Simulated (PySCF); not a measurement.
Intended: AsF3, charge -1, doublet, geometry from GFN2-xTB (a state made from the parent by changing its charge; the spin is typed, not shown lowest) (in this run its highest filled SCF level lies above zero, so its values depend strongly on the basis, on diffuse functions most of all), PySCF with BLYP/6-31G, TDA.

Here is a job for PySCF.
```python
from pyscf import gto, scf, dft, tdscf

mol = gto.Mole()
mol.atom = '''
    F    -0.19021477   -2.01491547    0.05902541
    As   -0.33383984    0.01620001    0.04310150
    F     1.42046161   -0.06892974   -0.18339341
    F    -0.00616741    2.02444517   -0.03367084
'''
mol.basis = 'sto-3g'
mol.charge = -1
mol.spin = 1
mol.verbose = 4
mol.build()

mf = dft.UKS(mol)
mf.xc = 'blyp'
mf.kernel()
td = mf.TDA()
td.nstates = 5
td.kernel()
td.analyze()
```

Output, abridged:

```
PySCF version 2.14.0

[INPUT] verbose = 4
[INPUT] num. atoms = 4
[INPUT] num. electrons = 61
[INPUT] charge = -1
[INPUT] spin (= nelec alpha-beta = 2S) = 1
[INPUT] symmetry False subgroup None
[INPUT] Mole.unit = angstrom
[INPUT] Symbol           X                Y                Z      unit          X                Y                Z       unit  Magmom
[...]
nuclear repulsion = 287.495236877195
number of shells = 17
number of NR pGTOs = 99
number of NR cGTOs = 33
basis = sto-3g
ecp = {}

******** <class 'pyscf.dft.uks.UKS'> ********
method = UKS
initial guess = minao
damping factor = 0
level_shift factor = 0
DIIS = <class 'pyscf.scf.diis.CDIIS'>
diis_start_cycle = 1
diis_space = 8
diis_damp = 0
SCF conv_tol = 1e-09
SCF conv_tol_grad = None
SCF max_cycles = 50
direct_scf = True
direct_scf_tol = 1e-13
number electrons alpha = 31  beta = 30
XC library pyscf.dft.libxc version 7.1.2
    S. Lehtola, C. Steigemann, M. J. T. Oliveira, and M. A. L. Marques,  SoftwareX 7, 1–5 (2018)
XC functionals = blyp
    A. D. Becke,  Phys. Rev. A 38, 3098 (1988)
    C. Lee, W. Yang, and R. G. Parr,  Phys. Rev. B 37, 785 (1988)
    B. Miehlich, A. Savin, H. Stoll, and H. Preuss,  Chem. Phys. Lett. 157, 200 (1989)
radial grids:
    Treutler-Ahlrichs [JCP 102, 346 (1995); DOI:10.1063/1.469408] (M4) radial grids

becke partition: Becke, JCP 88, 2547 (1988); DOI:10.1063/1.454033
pruning grids: <function nwchem_prune>
grids dens level: 3
symmetrized grids: False
atomic radii adjust function: <function treutler_atomic_radii_adjust>
small_rho_cutoff = 0
Set gradient conv threshold to 3.16228e-05
tot grids = 63216
init E= -2502.79567068293

cycle= 1 E= -2505.29260122759  delta_E= -2.5  |g|= 0.216  |ddm|= 1.87
cycle= 2 E= -2504.97415767575  delta_E= 0.318  |g|= 0.603  |ddm|= 1.47
cycle= 3 E= -2505.32135774451  delta_E= -0.347  |g|= 0.134  |ddm|= 1.22
cycle= 4 E= -2505.3308755309  delta_E= -0.00952  |g|= 0.0752  |ddm|= 0.362
cycle= 5 E= -2505.33658887037  delta_E= -0.00571  |g|= 0.006  |ddm|= 0.152
cycle= 6 E= -2505.33661566507  delta_E= -2.68e-05  |g|= 0.00264  |ddm|= 0.0112
cycle= 7 E= -2505.33662076517  delta_E= -5.1e-06  |g|= 0.00119  |ddm|= 0.00629
cycle= 8 E= -2505.33662211755  delta_E= -1.35e-06  |g|= 1.71e-05  |ddm|= 0.00223
cycle= 9 E= -2505.33662211798  delta_E= -4.25e-10  |g|= 5.81e-06  |ddm|= 6.06e-05
Extra cycle  E= -2505.33662211763  delta_E= 3.51e-10  |g|= 1.9e-05  |ddm|= 5.14e-05
converged SCF energy = -2505.33662211763  <S^2> = 0.75011821  2S+1 = 2.0001182

******** <class 'pyscf.tdscf.uks.TDA'> for <class 'pyscf.dft.uks.UKS'> ********
nstates = 5
deg_eia_thresh = 1.000e-03
wfnsym = None
conv_tol = 1e-05
eigh lindep = 1e-12
eigh level_shift = 0
eigh max_cycle = 100

Excitation energies (eV)
[1.3095435  1.82466705 2.22775047 2.92283816 3.63385448]

** Excitation energies and oscillator strengths **
Excited State   1:      1.30954 eV    946.77 nm  f=0.0018
      30b ->   31b      0.99834
Excited State   2:      1.82467 eV    679.49 nm  f=0.0000
      28b ->   31b      0.99982
Excited State   3:      2.22775 eV    556.54 nm  f=0.0003
      27b ->   31b     -0.99896
Excited State   4:      2.92284 eV    424.19 nm  f=0.0338
      28a ->   33a      0.12587
      29a ->   32a     -0.12018
      30a ->   33a      0.27558
      29b ->   31b      0.90757
      30b ->   33b      0.21944
Excited State   5:      3.63385 eV    341.19 nm  f=0.0017
      25a ->   33a      0.13613
      28a ->   32a     -0.21918
      25b ->   33b      0.11191
      26b ->   31b      0.93318
      27b ->   32b     -0.17885

** Transition electric dipole moments (AU) **
state          X           Y           Z        Dip. S.      Osc.
  1        -0.0305     -0.0040     -0.2346      0.0560      0.0018
  2         0.0000      0.0000      0.0000      0.0000      0.0000
  3         0.0090      0.0012      0.0690      0.0048      0.0003
  4         0.0313      0.6862     -0.0157      0.4721      0.0338
  5         0.1375     -0.0067     -0.0178      0.0193      0.0017

** Transition velocity dipole moments (imaginary part, AU) **
state          X           Y           Z        Dip. S.      Osc.
  1        -0.0040     -0.0005     -0.0307      0.0010      0.0133
  2         0.0000     -0.0000      0.0000      0.0000      0.0000
  3         0.0010      0.0001      0.0075      0.0001      0.0005
  4        -0.0075     -0.1651      0.0038      0.0273      0.1696
  5        -0.0274      0.0013      0.0035      0.0008      0.0038

** Transition magnetic dipole moments (imaginary part, AU) **
state          X           Y           Z
  1         0.0263      0.5759     -0.0132
  2         0.1452     -0.0070     -0.0187
  3         0.0166      0.3643     -0.0084
  4        -0.0202     -0.0027     -0.1555
  5         0.0000      0.0000     -0.0000
```

Problem. What went wrong, and how is it mended?

Solution. A minimal basis was used for excited states. The run ends without an error and gives excitation energies of 1.31, 1.82, 2.23, 2.92, 3.63 eV, where the correct input gives 2.77, 3.08, 3.34, 3.52, 3.61 eV. Mend: 6-31G.
```diff
 '''
-mol.basis = 'sto-3g'
+mol.basis = '6-31g'
 mol.charge = -1
```
